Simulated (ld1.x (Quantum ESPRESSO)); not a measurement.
Building the TM potential for Pu (BP86, scalar-relativistic).

- Element: Pu
- Generator: ld1.x (Quantum ESPRESSO) 7.5
- Type: norm-conserving Troullier–Martins (Kleinman–Bylander form)
- Functional: BP86
- Relativity: scalar-relativistic
- Frozen core: [Rn]
- Valence charge: 8
- Reference configuration: 5f6 6d0 7s2 7p0
- Partial waves: 7s (bound): rc 2.65 bohr; 7p (bound, empty): rc 2.15 bohr; 6d (bound, empty): rc 4.20 bohr; 5f (bound): rc 1.55 bohr
- Local potential: all-electron potential smoothed inside 1.65 bohr (lloc = -1)
- Core correction: Bessel-smoothed model core inside 1.25 bohr

All-electron outer shells of the reference configuration (BP86, scalar-relativistic, ld1.x):

```json
{"shell": "6s", "level (eV)": "-49.14", "outermost node (bohr)": "0.75", "outermost maximum (bohr)": "1.29"}
{"shell": "6p", "level (eV)": "-22.49", "outermost node (bohr)": "0.85", "outermost maximum (bohr)": "1.56"}
{"shell": "7s", "level (eV)": "-4.01", "outermost node (bohr)": "1.69", "outermost maximum (bohr)": "3.47"}
{"shell": "5f", "level (eV)": "-2.08", "outermost node (bohr)": "0.42", "outermost maximum (bohr)": "0.99"}
{"shell": "6d", "level (eV)": "-1.46", "outermost node (bohr)": "1.03", "outermost maximum (bohr)": "2.48"}
{"shell": "7p", "level (eV)": "-1.04", "outermost node (bohr)": "2.18", "outermost maximum (bohr)": "5.11"}
```

Calculated quality:

```json
{
  "Cutoffs needed": "110 Ry and 140 Ry (the cutoffs (Ry, on a coarse ladder) from which the occupation-weighted sum of valence levels, in a spherical-Bessel basis at the reference potential, stays within 10 and 1 mRy of its value at 400 Ry)",
  "Ghost test": "ghost states, extra bound levels that the all-electron valence spectrum of the same l lacks: s at -125.1 eV, p at -102.3 eV, p at -11.0 eV, s at -7.0 eV; a true bound ghost makes a file unfit for plane-wave use (spherical-Bessel basis up to 400 Ry, 20 bohr box)",
  "Configuration tests": "1 of 7 tests not solved or not reliable; not counted: 5f6 6d0 7s0 7p1 (solver errors, printed error -1.9 eV)"
}
```

Generation and tests took about 2.5 s on one core of a shared server CPU.
